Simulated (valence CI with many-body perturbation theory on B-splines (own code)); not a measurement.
**Hyperfine factors and g values of Es XXVIII**

Method: configuration interaction combined with many-body perturbation theory (CI+MBPT): four valence electrons over a frozen Dirac-Fock core [Xe] 4f14, radial functions for each j: 7 s, 7 p, 8 d, 6 f, 4 g, 1 h, with the one-electron correlation potential Σ1 (screened to all orders), the two-electron term Σ2, the three-electron term Σ3, Breit, model QED; selected single and double excitations, second order for the rest, scaled by the run's own slope (own B-spline code, finite nucleus).

No measured spectrum was set against this ion. As an estimate, large intervals hold to a few tenths of a per cent, small ones and those within an open d or f shell to about a per cent. Excitations out of the core, of the other parity, are not computed and may begin above about 95.7 eV (a cautious bound); beyond it only levels of the ground parity were kept, without lifetimes.

A/g_I is the dipole constant over the nuclear g factor μ/I (μ in nuclear magnetons, uniformly magnetised nucleus), B/Q the quadrupole constant per barn. Both hold the static response of the core; the bare values leave it out. Large factors of s and p1/2 electrons are usually good to 5 to 10 %; those of open d and f shells near neutrality can be off by tens of per cent, and small factors of p3/2, d and f electrons come from cancelling terms and can be off by a factor of two or in sign, in half-filled shells by more. B is blank for J = 1/2, where it vanishes, and for nearly pure S terms. Energies count from the lowest level. Levels with J = 0 are left out.

Levels are named by their leading jj configuration (3d3/2^4 stands for four electrons in 3d with j = 3/2), which in mixed levels can hold well under half, so a name can repeat and another be missing. Letters in brackets count levels of one name in rising energy.

```tsv
Level	E (eV)	g	A/g_I (MHz)	A/g_I bare	B/Q (MHz/b)	B/Q bare
(5d3/2^3 5d5/2) J=1	15.18	1.498	-4770	-1860	3540	3130
(5d3/2^3 5d5/2) J=4	18.53	1.068	10300	11200	-444	-946
(5d3/2^3 5d5/2) J=2	18.95	1.209	5720	7310	12600	11500
(5d3/2^3 5d5/2) J=3	19.80	1.122	8810	10000	9730	8670
(5d3/2^2 5d5/2^2) J=2 [a]	32.82	1.291	783	2360	7310	6720
(5d3/2^2 5d5/2^2) J=4 [a]	33.65	1.149	7560	8810	-6070	-5860
(5d3/2^2 5d5/2^2) J=3 [a]	33.90	1.184	5660	6940	1850	1640
(5d3/2^2 5d5/2^2) J=5	35.18	1.087	9210	10000	10000	8970
(5d3/2^2 5d5/2^2) J=1	36.08	1.074	11000	12100	1860	1600
(5d3/2^2 5d5/2^2) J=6	36.17	1.075	9910	10800	12700	11300
(5d3/2^2 5d5/2^2) J=3 [b]	37.00	1.069	10700	11600	2520	2270
(5d3/2^2 5d5/2^2) J=4 [b]	37.33	1.036	11000	11600	-2540	-2130
(5d3/2^2 5d5/2^2) J=2 [b]	37.56	1.079	9700	10500	5790	5240
(5d3/2^2 5d5/2^2) J=2 [c]	40.73	0.982	13700	14200	-2380	-2280
(5d3/2^2 5d5/2^2) J=4 [c]	41.85	1.188	6250	7700	20000	18100
(5d3/2^2 5d5/2^2) J=2 [d]	44.83	1.116	9170	10300	-7030	-6240
(5d3/2 5d5/2^3) J=4 [a]	51.31	1.172	5920	7110	-12400	-11400
(5d3/2 5d5/2^3) J=3 [a]	51.52	1.209	3940	5190	2210	2230
(5d3/2 5d5/2^3) J=1 [a]	52.76	1.009	9700	9710	4360	3780
(5d3/2 5d5/2^3) J=5	53.29	1.142	7500	8640	-7910	-7300
(5d3/2 5d5/2^3) J=6	53.63	1.087	9090	9900	16100	14900
(5d3/2 5d5/2^3) J=2 [a]	55.10	1.065	10500	11300	9170	8060
(5d3/2 5d5/2^3) J=3 [b]	55.67	1.091	9090	9950	3350	3400
(5d3/2 5d5/2^3) J=1 [b]	59.02	1.411	-930	1730	-7990	-7120
(5d3/2 5d5/2^3) J=3 [c]	59.16	1.061	10200	10900	15800	14100
(5d3/2 5d5/2^3) J=4 [b]	59.57	1.053	10400	11000	15700	14500
(5d3/2 5d5/2^3) J=2 [b]	60.27	1.123	8310	9380	-21100	-19000
(5d5/2^4) J=4	71.45	1.169	5910	7050	-13400	-12000
(5d5/2^4) J=2	73.75	1.118	6660	7360	9590	8570
(5d3/2^3 6s) J=1	183.36	0.372	-170000	-160000	-7280	-6730
(5d3/2^3 6s) J=2	184.17	1.076	207000	196000	-14900	-13800
```

Timing: the calculation behind this took 3.2 min (wall time) on one thread of Intel Xeon at 2.3 GHz. The host was shared, so the time is rough.
